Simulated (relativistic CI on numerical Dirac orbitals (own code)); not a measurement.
## One change at a time: Cf⁺

Base calculation: Dirac-Coulomb-Breit CI, separate exchange-only KLI orbitals for each configuration, QED by a radiative potential, valence Slater integrals scaled by 0.85, P86 correlation energy added to each configuration.

Configuration list (outside the closed core [Rn]): 5f¹⁰7s, 5f¹⁰6d, 5f⁹7s6d, 5f¹⁰7p, 5f⁹7s², 5f¹¹, 5f¹⁰7d, 5f⁹7s7p, 5f¹⁰8s, 5f¹⁰9s, 5f⁹8s². Levels of other configurations are missing.

The lowest level and the first level of each name with at least 55 % of one term (blank where a level has no safe partner in the second run):

```csv
Level,Base (cm⁻¹),Shift (cm⁻¹)
5f¹⁰7s ⁶I17/2,0.0,0.0
5f¹⁰7s ⁴I15/2,1658.4,+4.8
5f⁹7s² ⁶H°15/2,6928.5,-384.1
5f⁹7s6d ⁸H°17/2,8583.0,-198.4
5f¹⁰7s ⁶I15/2,9283.9,-37.3
5f⁹7s6d ⁸I°19/2,11459.8,-199.8
5f⁹7s² ⁶H°13/2,14822.2,-409.7
5f⁹7s6d ⁸K°21/2,15398.9,-201.4
5f¹⁰6d ⁶K19/2,19017.3,+159.7
5f¹⁰6d ⁶L21/2,20143.5,+158.1
```

Correlation outside the listed configurations is missing or only estimated: errors of thousands of cm⁻¹ between configurations and terms are usual at this charge. Rates and lifetimes follow the computed energies and can be off by large factors. The fine structure of a lone outer electron comes out too small, for d and f at times inverted, and misplaced configurations move strength between like terms. 3 of the 13 excited levels that our extract of the measured tables holds in this range could be paired (the sources list more); they are missed by 4405 cm⁻¹ on average and 5324 at most, and levels without a partner can miss by more. Some levels of the ground configuration have no partner and can miss by 10 % or more.

Question: One thing was changed in a second run, which moved the levels as shown. Which?
A. Breit term removed
B. Slater integrals left unscaled
C. QED terms removed
D. self-excluded LDA correlation estimate
E. configuration mixing switched off

Answer: C. QED terms removed. QED shifts follow the density of s (and p1/2) electrons at the nucleus, so configurations move by their count of such electrons; where none moves, the smaller shifts of p3/2 electrons and of j = l + 1/2 against j = l − 1/2 set the pattern.

LS names give the leading component of a level, which can be under half, so a name can repeat, a term be missing and a line seem to break the LS rules.

Time and hardware: of two timed runs behind this, the shorter needed 15 s of wall time and the longer 16 s, on one thread (processor not recorded).
